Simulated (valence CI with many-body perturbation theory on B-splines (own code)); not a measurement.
The numbers below are computed, except where a source is named.
# Run record, Ra XXIV

Level of theory: configuration interaction combined with many-body perturbation theory (CI+MBPT): five valence electrons over a frozen Dirac-Fock core [Kr] 4d10 4f14, a basis of 11 s, 11 p, 10 d, 8 f, 5 g, 2 h functions for each j, with the one-electron correlation potential Σ1 (screened to all orders), the two-electron term Σ2, the three-electron term Σ3, Breit, model QED; selected single and double excitations, second order for the rest, scaled by the run's own slope (own B-spline code, finite nucleus).

Command, and the settings that its task file holds:

```sh
python run_cv.py task.json out
```

```
atom Ra  Z=88  mass_number=226  rms_radius_fm=5.7211
core [Kr] 4d10 4f14
valence 5s2 5p3
avg = 1
basis = M
breit = 1
cap = 32000
capref = 2000
cscale = 1
de = 0.0
dress = 0
eps = 2e-08
extrap = 1
h = 0.27
hh = 1
l2 = 3
lcore = 6
maxit = 60
n2 = 5
natural = 1
nlev = 150
nno = [5, 5, 5, 4, 2, 1]
nroot = 36
nsp = [6, 6, 5, 4, 3, 1]
pt2 = 1
qed = 1
rpa = 1
s1 = 1
s2 = 1
s3 = 1
screen = 1
tol = 2e-05
whole = 1
```

Roughly how long does this run take on one core of Arm Neoverse V2, and how much memory?

110 s on 1 thread of Arm Neoverse V2 (shared host), peak memory 1.1 GiB.

Log. The first blocks belong to the next ion, which gives the ionisation energy. Fields: 2J, parity (1 odd), roots, reference size, generating configurations, candidates as configurations/state functions, variational space P, stored matrix elements, Davidson steps; e2 is the range of second-order energies in hartree. The first line gives the box (bohr), its intervals, the orbitals and the steps of their self-consistent field. Window is the range of levels sought, series limit the energy at which the first omitted orbital would enter, core excitation an estimate of the first excitation out of the core, left out the lowest levels not solved, and shifts from estimates the range by which levels moved from their first estimate, all in cm⁻¹.

```
rmax 11.7 intervals 62 orbitals 83 references ['5s2 5p3', '5s 5p4', '5s2 5p2 5d', '5p5', '5s 5p3 5d'] scf 5 t 1.3
2J=0 par=0 roots 2 ref 16 generators 6 cand 12761/20291 P 2318/3200 nnz 1.4e+06 it 5
2J=0 par=0 roots 2 ref 16 generators 13 cand 25705/47058 P 3726/5397 nnz 3.1e+06 it 5
   second order: generators 23 cand 37497/72843 e2 -0.00005 -0.00003
reference levels 1659, estimated 26, window 885654 1/cm; series limit 3869549, core excitation 1107068
2J=3 par=1 roots 3 ref 194 generators 9 cand 30604/271380 P 1748/6398 nnz 4.9e+06 it 5
2J=3 par=1 roots 3 ref 194 generators 18 cand 60310/699428 P 6615/30198 nnz 9.2e+07 it 6
   second order: generators 34 cand 80729/1088976 e2 -0.00019 -0.00014
2J=5 par=1 roots 1 ref 210 generators 3 cand 23361/245553 P 1300/6397 nnz 6.3e+06 it 4
2J=5 par=1 roots 1 ref 210 generators 12 cand 50818/614903 P 4100/23919 nnz 7.5e+07 it 5
   second order: generators 19 cand 66622/1049721 e2 -0.00023 -0.00023
2J=1 par=1 roots 1 ref 115 generators 4 cand 20049/95987 P 1938/6400 nnz 5.9e+06 it 5
2J=1 par=1 roots 1 ref 115 generators 12 cand 50717/347938 P 4204/15089 nnz 2.7e+07 it 5
   second order: generators 20 cand 67828/504690 e2 -0.00016 -0.00016
2J=3 par=0 roots 3 ref 158 generators 10 cand 39920/373669 P 1595/6400 nnz 4.2e+06 it 5
2J=3 par=0 roots 3 ref 158 generators 22 cand 64956/712025 P 5931/31999 nnz 8.4e+07 it 6
   second order: generators 44 cand 100503/1395788 e2 -0.00111 -0.00041
2J=5 par=0 roots 3 ref 170 generators 8 cand 37776/440608 P 1420/6400 nnz 4.3e+06 it 6
2J=5 par=0 roots 3 ref 170 generators 23 cand 72278/1015205 P 5375/31999 nnz 8e+07 it 8
   second order: generators 40 cand 113212/1982441 e2 -0.00188 -0.00094
2J=1 par=0 roots 2 ref 96 generators 8 cand 35530/203651 P 1882/6387 nnz 4.1e+06 it 4
2J=1 par=0 roots 2 ref 96 generators 16 cand 50748/313551 P 7688/31998 nnz 7.9e+07 it 5
   second order: generators 32 cand 97378/824224 e2 -0.00024 -0.00023
left out: unestimated 1294676, estimated 1125651, shifts from estimates -97 to 18
operators 7.7
```

The Davidson iterations converged.

No measured spectrum was set against this ion. As an estimate, levels hold to about 250 cm⁻¹ or 0.2 % of their energy and the worst to 1 %, as in measured heavy ions of charge 2 to 7; those with d or f electrons hold less well. The list stops below the first excitations out of the core.

- Valence energy: -140.8957 hartree
- Ionisation energy: 640.7 eV (NIST: 660 ± 30 eV (theoretical))
- Reference configurations for the orbitals: 5s2 5p3, 5s 5p4, 5s2 5p2 5d, 5p5, 5s 5p3 5d
- Radial orbitals: 83
- Box radius: 11.66 bohr
- Largest variational space: 31999
- Lowest levels: (5s^2 5p1/2^2 5p3/2) J=3/2 0, (5s^2 5p1/2 5p3/2^2) J=3/2 371150, (5s^2 5p1/2 5p3/2^2) J=5/2 395400, (5s^2 5p1/2 5p3/2^2) J=1/2 426150, (5s^2 5p1/2^2 5d3/2) J=3/2 730790, (5s^2 5p3/2^3) J=3/2 802130, (5s^2 5p1/2^2 5d5/2) J=5/2 806030, (5s 5p1/2^2 5p3/2^2) J=5/2 862530 cm⁻¹

Levels are named by their leading jj configuration (3d3/2^4 stands for four electrons in 3d with j = 3/2), which in mixed levels can hold well under half, so a name can repeat and another be missing.
